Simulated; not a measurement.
Db, configuration [Hg] 5f14 6p5 6d4 7s2 (not the ground configuration).

Method: Dirac Kohn-Sham, PBEsol, spin-unpolarised, spherical densities, finite nucleus; open shells are shared between the two j in proportion to 2j + 1; Fermi nuclear charge, rms radius 5.96 fm (estimated from 0.836 A^(1/3) + 0.57 fm); computed with a radial shooting solver on a logarithmic mesh with Libxc functionals.

Energy parts (hartree):
total: -39708.7320
kinetic: 53099.3770
electron-nucleus: -106666.3152
Hartree: 14466.0292
exchange-correlation: -607.8231

Orbitals (lengths in bohr, moments of r in powers of bohr):
| orbital | occ. | eigenvalue (hartree) | <1/r> | <r> |
|---|---|---|---|---|
| 1s1/2 | 2 | -5917.725 | 159.1 | 0.01107 |
| 2s1/2 | 2 | -1166.039 | 41.67 | 0.04548 |
| 2p1/2 | 2 | -1132.319 | 41.90 | 0.03593 |
| 2p3/2 | 4 | -854.2128 | 26.61 | 0.04810 |
| 3s1/2 | 2 | -306.4052 | 14.85 | 0.1195 |
| 3p1/2 | 2 | -290.3229 | 14.81 | 0.1111 |
| 3p3/2 | 4 | -224.0869 | 10.74 | 0.1328 |
| 3d3/2 | 4 | -198.8309 | 10.65 | 0.1136 |
| 3d5/2 | 6 | -186.6354 | 9.960 | 0.1197 |
| 4s1/2 | 2 | -84.04545 | 6.356 | 0.2571 |
| 4p1/2 | 2 | -76.38114 | 6.262 | 0.2532 |
| 4p3/2 | 4 | -58.00909 | 4.871 | 0.2938 |
| 4d3/2 | 4 | -45.97953 | 4.702 | 0.2862 |
| 4d5/2 | 6 | -42.82334 | 4.458 | 0.2975 |
| 4f5/2 | 6 | -26.97479 | 4.233 | 0.2782 |
| 4f7/2 | 8 | -26.07338 | 4.141 | 0.2835 |
| 5s1/2 | 2 | -20.21027 | 2.913 | 0.5161 |
| 5p1/2 | 2 | -16.92744 | 2.805 | 0.5283 |
| 5p3/2 | 4 | -11.95107 | 2.264 | 0.6119 |
| 5d3/2 | 4 | -7.15665 | 2.050 | 0.6596 |
| 5d5/2 | 6 | -6.43146 | 1.949 | 0.6870 |
| 6s1/2 | 2 | -3.14668 | 1.234 | 1.110 |
| 6p1/2 | 1.66667 | -2.09623 | 1.114 | 1.213 |
| 6p3/2 | 3.33333 | -1.24562 | 0.8798 | 1.476 |
| 5f5/2 | 6 | -1.01453 | 1.491 | 0.8832 |
| 5f7/2 | 8 | -0.89088 | 1.448 | 0.9088 |
| 7s1/2 | 2 | -0.24847 | 0.4156 | 3.047 |
| 6d3/2 | 1.6 | -0.16818 | 0.5726 | 2.277 |
| 6d5/2 | 2.4 | -0.12072 | 0.5219 | 2.502 |
| 7p1/2 | 0 | -0.08330 | 0.3110 | 4.065 |
| 7p3/2 | 0 | -0.03461 | 0.2302 | 5.482 |

The highest occupied level is 6d5/2 at -3.285 eV. The electron density at the nucleus is 1.875e+07 e/bohr^3.

Cost: the calculation behind this needed 0.32 s of wall time on one thread (processor not recorded).
